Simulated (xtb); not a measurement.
Input for xtb: GFN2-xTB on BFH4O (SMILES BF.O), a point of a bond scan (R = 1.694 Å).

```
$ xtb mol.xyz --gfn 2 --sp --chrg 0 --uhf 0
7

B     -0.69712148     0.24214872     0.15347662
H     -0.93346097     0.39114783     1.32104340
H     -1.54976694    -0.17853158    -0.57952617
F      0.15679436     1.16836710    -0.40105240
O      0.34632678    -1.19622151     0.24625223
H      1.70749197    -0.80259537     1.17401347
H      0.66293638    -1.39759941    -0.64584812
```

The head of its log:

```
[...]
           -------------------------------------------------
          |                Calculation Setup                |
           -------------------------------------------------



molecular fragmentation (1/2 indicates fragments):
1111121
# atoms in fragment 1/2:     6     1
 fragment masses (1/2) :       48.83        1.01
CMA distance (Bohr)    :   4.329
constraining FC (au)   :  0.0500

           -------------------------------------------------
          |                 G F N 2 - x T B                 |
           -------------------------------------------------

        Reference                      10.1021/acs.jctc.8b01176
      * Hamiltonian:
        H0-scaling (s, p, d)           1.850000    2.230000    2.230000
        zeta-weighting                 0.500000
      * Dispersion:
        s8                             2.700000
        a1                             0.520000
        a2                             5.000000
        s9                             5.000000
      * Repulsion:
        kExp                           1.500000    1.000000
        rExp                           1.000000
      * Coulomb:
        alpha                          2.000000
        third order                    shell-resolved
        anisotropic                    true
        a3                             3.000000
        a5                             4.000000
        cn-shift                       1.200000
        cn-exp                         4.000000
        max-rad                        5.000000


          ...................................................
          :                      SETUP                      :
          :.................................................:
          :  # basis functions                  16          :
          :  # atomic orbitals                  16          :
          :  # shells                           10          :
          :  # electrons                        20          :
          :  max. iterations                   250          :
          :  Hamiltonian                  GFN2-xTB          :
          :  restarted?                      false          :
          :  GBSA solvation                  false          :
          :  PC potential                    false          :
          :  electronic temp.          300.0000000     K    :
          :  accuracy                    1.0000000          :
          :  -> integral cutoff          0.2500000E+02      :
          :  -> integral neglect         0.1000000E-07      :
          :  -> SCF convergence          0.1000000E-05 Eh   :
          :  -> wf. convergence          0.1000000E-03 e    :
          :  Broyden damping             0.4000000          :
          :  net charge                          0          :
          :  unpaired electrons                  0          :
          ...................................................

 iter      E             dE          RMSdq      gap      omega  full diag
   1    -11.9513021 -0.119513E+02  0.884E+00    2.46       0.0  T
   2    -12.0347758 -0.834737E-01  0.527E+00    1.59       1.0  T
```

Question: Predict the final total energy.

Answer: -12.0052 hartree.
